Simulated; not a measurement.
Species: Be I. Configuration: [He] 2s2.

Calculated with a radial shooting solver on a logarithmic mesh with Libxc functionals: scalar-relativistic Kohn-Sham, r2SCAN, spin-unpolarised, spherical densities, finite nucleus; meta-GGA in the generalised Kohn-Sham scheme; Fermi nuclear charge, rms radius 2.519 fm.

Energy parts (eV):
total: -398.702
kinetic: 397.031
electron-nucleus: -916.084
Hartree: 194.983
exchange-correlation: -74.632

Orbitals (lengths in bohr, moments of r in powers of bohr; r(90%) holds 90 % of the orbital's charge):
orbital	occ.	eigenvalue (eV)	r(90%)	<r^4>
1s	2	-108.6360	0.753	0.1535
2s	2	-5.7467	4.15	126.4
2p	0	-1.7855	5.14	309.1

The highest occupied level is 2s at -5.747 eV. The electron density at the nucleus is 35.89 e/bohr^3 (large components only). For comparison, the ionisation energy in NIST's Atomic Spectra Database is 9.323 eV (measured). In exact Kohn-Sham theory the highest level is minus the ionisation energy, but local and semilocal functionals leave it too shallow, through self-interaction and a potential that decays too fast; potentials with the right tail come closer.

The run behind this needed 0.05 s of wall time on one thread (processor not recorded).
